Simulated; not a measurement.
Results of a calculation; reference values are marked as such.
Pb, 82 electrons, occupied as [Hg] 6p1.75 7s0.25 (fractional occupations, a model configuration). Code: a radial shooting solver on a logarithmic mesh with Libxc functionals. Model: scalar-relativistic Kohn-Sham, PBE, spin-unpolarised, spherical densities, point nucleus.

X-ray form factor f0, the Fourier transform of the density (f0(0) = 82):

sin(theta)/lambda (1/angstrom)  f0 (electrons)
0.05                                    80.587
0.1                                     77.461
0.15                                    73.598
0.2                                     69.529
0.25                                    65.524
0.3                                     61.703
0.4                                     54.797
0.5                                     48.940
0.6                                     44.031
0.8                                     36.269
1                                       30.202
1.25                                    24.256
1.5                                     19.988
2                                       15.244

Run time: the calculation behind this needed 0.26 s of wall time on one thread (processor not recorded).
